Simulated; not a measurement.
Isolated molecules relaxed with PBE0-D4/def2-TZVP; ΔE leaves out vibrations. CBS: MP2 limit from def2 TZ/QZ plus the TZ coupled-cluster correction, frozen cores. This one scheme is used for every species. Functionals use def2-TZVPP. B3LYP here is the variant with VWN-RPA as its local correlation; programs differ in this. One conformer a species, not always the lowest.

Consider the cleavage of the Si–Al bond: `C#C[SiH2][AlH][SiH3]` + H₂S → `C#C[SiH2]S` + `[AlH2][SiH3]`.

`C#C[SiH2][AlH][SiH3]`:

Z-matrix (Å, degrees):
```
Al
Si 1 2.442
C 1 2.260 2 112.0
C 1 2.294 2 101.6 3 31.1
Si 1 2.466 2 113.4 3 -49.7
H 1 1.585 2 129.3 3 150.2
H 2 1.492 1 110.2 3 25.3
H 2 1.492 1 112.3 3 144.9
H 2 1.493 1 112.9 3 -94.2
H 4 1.070 1 125.9 2 66.9
H 5 1.483 1 124.0 2 -167.1
H 5 1.483 1 124.2 2 4.6
```

H₂S:

Cartesian coordinates in Å:
```
S -0.065 0.568 0.239
H -0.705 -0.596 0.422
H 0.770 0.028 -0.661
```

`C#C[SiH2]S`:

```xyz
8

C    -1.268   -1.356   -1.457
C    -0.495   -0.703   -0.801
Si    0.665    0.284    0.192
S    -0.510    1.184    1.731
H    -1.951   -1.933   -2.037
H     1.307    1.308   -0.668
H     1.712   -0.602    0.757
H     0.540    1.818    2.283
```

`[AlH2][SiH3]`:

Z-matrix (Å, degrees):
```
Si
Al 1 2.457
H 1 1.490 2 113.4
H 1 1.492 2 110.7 3 -121.0
H 1 1.492 2 110.6 3 120.9
H 2 1.589 1 121.5 3 0.3
H 2 1.589 1 119.5 3 -179.7
```

(1) Is it downhill or uphill in electronic energy at CCSD(T)/CBS, and by how much? (An estimate is asked.)

(2) What do these levels give: LDA (SPW92), BLYP-D4, PBE0-D4, B3LYP-D4, CAM-B3LYP-D4, PBE-QIDH, r2SCANh, LC-ωPBE, MP2/def2-SVP, CCSD(T)/def2-SVP, CCSD(T)/def2-TZVPP, HF/CBS(def2)? (Best estimate.)

Largest T1 diagnostic among the species: 0.015.

Results:

(1) The calculation gave: Downhill: ΔE = -0.33 eV.

(2) Computed: LDA (SPW92) 0.13, BLYP-D4 -0.29, PBE0-D4 -0.12, B3LYP-D4 -0.34, CAM-B3LYP-D4 -0.42, PBE-QIDH -0.26, r2SCANh -0.15, LC-ωPBE -0.32, MP2/def2-SVP -0.32, CCSD(T)/def2-SVP -0.27, CCSD(T)/def2-TZVPP -0.30, HF/CBS(def2) -0.85 eV.

Leaving LDA and LC-ωPBE aside and taking each functional with its dispersion term where it has one, the values, not all of them listed here, spread over 0.42 eV, from BHLYP-D4 to PBE-D4. LDA lies +0.21 eV from PBE without D4. From r2SCAN to r2SCAN0 (25 % exact exchange), in def2-TZVPP and without D4, ΔE moves by −0.07 eV.

Wall-clock times of runs on species here (3 to 12 atoms): BLYP-D4/def2-TZVPP single point (4 runs), 0.2 to 2.4 s each; PBE-D4/def2-TZVPP single point (4 runs), 0.2 to 3.1 s each; LC-wPBE/def2-TZVPP single point (3 runs), 1.9 to 3 s each; BHLYP-D4/def2-TZVPP single point (4 runs), 1.8 to 75 s each; PBE0-D4/def2-TZVP relaxation (4 runs), 0.6 s to 3.1 min each; PBE0-D4/def2-TZVP vibrational analysis (4 runs), 2.9 s to 2 min each. They ran on 2 to 4 threads of Arm Neoverse V1 (where recorded). Some hosts were shared with other jobs. The program was a development build.
